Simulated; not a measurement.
Relaxation of C2H7NOSiTe (13 atoms, charge 0, multiplicity 1), to a largest force component of 0.015 eV/Å in at most 40 steps.

All numbers below come from RKS PBE0-D4/def2-SVP.

```xyz
13
Properties=species:S:1:pos:R:3
C 0.540 -1.632 0.787
Si 0.296 0.184 0.224
N -0.915 0.964 1.275
C 1.794 1.121 0.350
O 2.423 1.252 1.445
Te 2.711 2.020 -1.390
H 0.261 -2.262 -0.061
H -0.148 -1.766 1.624
H 1.545 -1.748 1.128
H -0.178 0.180 -1.191
H -1.795 0.353 1.173
H -0.626 0.852 2.234
H 1.839 3.494 -1.102
```

**Question.** Where does it end, and by what steps?

**Answer.** It did not converge within its limit. After 39 steps the energy has fallen by 1.346 eV; H11 moved furthest, 1.60 Å.

| step | energy less start (eV) | largest force component (eV/Å) | accepted |
| --- | --- | --- | --- |
| 0 | 0.0000 | 5.163 | yes |
| 2 | -0.8306 | 0.681 | yes |
| 4 | -0.9197 | 0.247 | yes |
| 6 | -1.0281 | 0.487 | yes |
| 8 | -1.1602 | 0.356 | yes |
| 10 | -1.2427 | 0.349 | yes |
| 12 | -1.2576 | 0.360 | yes |
| 14 | -1.2644 | 0.599 | no |
| 16 | -1.2867 | 0.357 | yes |
| 18 | -1.3254 | 0.244 | yes |
| 20 | -1.3358 | 0.122 | yes |
| 22 | -1.3393 | 0.249 | no |
| 24 | -1.3426 | 0.034 | yes |
| 26 | -1.3429 | 0.066 | yes |
| 28 | -1.3435 | 0.032 | yes |
| 30 | -1.3440 | 0.116 | yes |
| 32 | -1.3444 | 0.080 | yes |
| 34 | -1.3450 | 0.082 | yes |
| 36 | -1.3454 | 0.099 | yes |
| 38 | -1.3456 | 0.066 | yes |
| 39 | -1.3457 | 0.041 | yes |

```xyz
13
Properties=species:S:1:pos:R:3
C 0.555 -1.682 0.857
Si 0.301 0.058 0.240
N -0.855 0.900 1.203
C 2.053 0.903 0.345
O 2.972 0.478 0.973
Te 2.228 2.900 -0.654
H 1.239 -2.228 0.189
H -0.397 -2.229 0.912
H 1.016 -1.665 1.857
H -0.121 0.168 -1.186
H -1.185 1.810 0.900
H -0.785 0.866 2.214
H 0.727 2.732 -1.355
```

Time of the run: 7 min on 2 threads of Arm Neoverse N1, with other jobs on the host, peak memory 0.42 GiB.
